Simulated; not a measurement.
`C[SiH](O)[GaH2]` + `[GeH3][GeH3]` → `C[SiH]([GaH2])[GeH2][GeH3]` + H₂O  (formal exchange of groups at the Si–O bond)

Calculated with an electronic-structure code (gas phase, PBE0-D4/def2-TZVP geometries, no zero-point term in ΔE). CBS: MP2 limit from def2 TZ/QZ plus the TZ coupled-cluster correction, frozen cores. This one scheme is used for every species. Functionals use def2-TZVPP. B3LYP here is the variant with VWN-RPA as its local correlation; programs differ in this. For Ga, Ge outer-core shells are correlated without core-valence functions, which leaves a few kJ/mol of doubt a bond. Scalar relativity is left out up to krypton. Each species was taken in one conformer, which may not be the lowest.

`C[SiH](O)[GaH2]`:

```xyz
11

C     1.067    0.269   -1.201
Si    0.297   -0.283    0.413
O    -0.194   -1.872    0.347
Ga   -1.758    0.874    0.976
H     1.382    1.314   -1.131
H     1.952   -0.327   -1.444
H     0.357    0.184   -2.028
H     1.347   -0.129    1.470
H     0.486   -2.544    0.279
H    -2.726    1.412   -0.148
H    -2.210    1.102    2.468
```

`[GeH3][GeH3]`:

Cartesian coordinates in Å:
```
Ge 1.041 0.022 -0.616
Ge -1.041 -0.022 0.616
H 1.439 1.471 -0.943
H 2.165 -0.620 0.212
H 0.898 -0.756 -1.934
H -1.429 -1.470 0.956
H -2.170 0.605 -0.218
H -0.903 0.769 1.927
```

`C[SiH]([GaH2])[GeH2][GeH3]`:

Cartesian coordinates in Å:
```
C -0.841 -1.784 0.620
Si 0.610 -0.935 -0.233
Ga 2.768 -1.399 0.716
Ge 0.317 1.432 -0.078
Ge -1.850 2.090 -0.945
H -0.855 -1.540 1.684
H -1.790 -1.466 0.184
H -0.767 -2.869 0.523
H 0.587 -1.243 -1.694
H 2.909 -1.908 2.200
H 4.084 -1.113 -0.097
H 0.414 1.891 1.393
H 1.420 2.178 -0.855
H -2.965 1.361 -0.173
H -1.960 1.700 -2.429
H -2.082 3.605 -0.815
```

H₂O:

```xyz
3

O     0.182    0.161   -0.304
H     0.459    0.173    0.614
H    -0.640   -0.334   -0.310
```

(1) Is it downhill or uphill in electronic energy at CCSD(T)/CBS, and by how much? (Best estimate.)

(2) What do these levels give: PBE-D4, BLYP-D4, r2SCAN-D4, B97M-V, B3LYP-D4, r2SCANh-D4, r2SCAN0-D4, ωB97M-V, revPBE, CAM-B3LYP, HF/CBS(def2), CCSD/CBS(def2)? (An estimate is asked.)

Largest T1 diagnostic among the species: 0.012.

Answers

(1) Computed: Uphill: ΔE = +9.9 kcal/mol.

(2) Computed: PBE-D4 7.1, BLYP-D4 10.7, r2SCAN-D4 10.7, B97M-V 13.4, B3LYP-D4 11.5, r2SCANh-D4 10.7, r2SCAN0-D4 10.8, ωB97M-V 12.8, revPBE 9.2, CAM-B3LYP 16.6, HF/CBS(def2) 20.3, CCSD/CBS(def2) 11.2 kcal/mol.

Leaving LDA and LC-ωPBE aside and taking each functional with its dispersion term where it has one, the values, not all of them listed here, spread over 7.4 kcal/mol, from revPBE-D4 to CAM-B3LYP-D4. The D4 term adds −3.1 kcal/mol with B3LYP and −1.9 kcal/mol with PBE0; it sums over pairs of atoms, weighted by their polarisabilities, and B3LYP, whose exchange is more repulsive, gets the larger term. From BLYP to BHLYP (50 % exact exchange), in def2-TZVPP and without D4, ΔE moves by +2.4 kcal/mol.

Wall-clock times of runs on species here (3 to 16 atoms): revPBE-D4/def2-TZVPP single point (4 runs), 0.2 to 4.7 s each on 2 threads, plus one NVIDIA H100 GPU for one of the runs; PBE0-D4/def2-TZVPP single point (4 runs), 0.2 to 7 s each on 2 threads, plus one NVIDIA H100 GPU for one of the runs; LC-wPBE/def2-TZVPP single point (3 runs), 2.3 to 8 s each on 2 threads, plus one NVIDIA H100 GPU for one of the runs; B97M-V/def2-TZVPP single point (4 runs), 0.55 to 20 s each on 2 threads, plus one NVIDIA H100 GPU for one of the runs; wB97M-V/def2-TZVPP single point (4 runs), 0.55 to 26 s each on 2 threads, plus one NVIDIA H100 GPU for one of the runs; PBE0-D4/def2-TZVP vibrational analysis (4 runs), 0.8 s to 4.6 min each on 2 threads, plus one NVIDIA H100 GPU for one of the runs. They ran on AMD EPYC 7R13 or Arm Neoverse V1 (where recorded). Some hosts and some GPUs were shared, and the program was a development build.
